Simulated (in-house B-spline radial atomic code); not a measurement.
Whole-atom quantities along the 75-electron series, configuration [Xe] 4f14 5d7. Computed with a B-spline radial code for spherical atoms: non-relativistic Hartree-Fock, average of the configuration, point nuclei.

This level leaves out relativity, spin-orbit splitting included, which matters for heavy ions.

```tsv
ion	Z	E/Z² (Eh)	Σ<r²> (bohr²)	n(0)/Z³ (bohr⁻³)	Lamb diamagnetic shielding (ppm)	repulsion over attraction
Ra13+	88	-2.976	18.715	0.72043	10919.6	0.14857
Ac14+	89	-2.9877	17.776	0.72073	11073.5	0.14752
Th15+	90	-2.9992	16.916	0.72103	11227.2	0.14646
Pa16+	91	-3.0106	16.125	0.72132	11380.9	0.14541
U17+	92	-3.0218	15.394	0.72161	11534.5	0.14437
Np18+	93	-3.0328	14.718	0.72189	11688.1	0.14332
Pu19+	94	-3.0436	14.09	0.72217	11841.6	0.14228
Am20+	95	-3.0542	13.505	0.72245	11995	0.14125
Cm21+	96	-3.0647	12.959	0.72272	12148.4	0.14023
```

(1) With what power of Z does the column «Σ<r²> (bohr²)» change over this range?

Answers

(1) A fit of the logarithm of its size against log Z from Z = 88 to 96 has slope -4.22. Unscreened non-relativistic hydrogenic orbitals would give -2.

Run times: 9 timed runs behind this took 0.07 to 0.13 s of wall time each (median 0.12 s), on one thread (processor not recorded).
